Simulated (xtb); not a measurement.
xtb input:

```bash
xtb mol.xyz --gfn 1 --sp --chrg 1 --uhf 0
```
mol.xyz:
```
4

F     -1.18261059    -0.45587354     0.19349076
S     -0.00851766     0.42106893    -0.24933404
F      1.19770611    -0.43039347     0.15520534
H      0.00042284     1.23930015     0.85107977
```

Problem. What final total energy does it print?

Solution. -13.87164 Eh (GFN1-xTB).
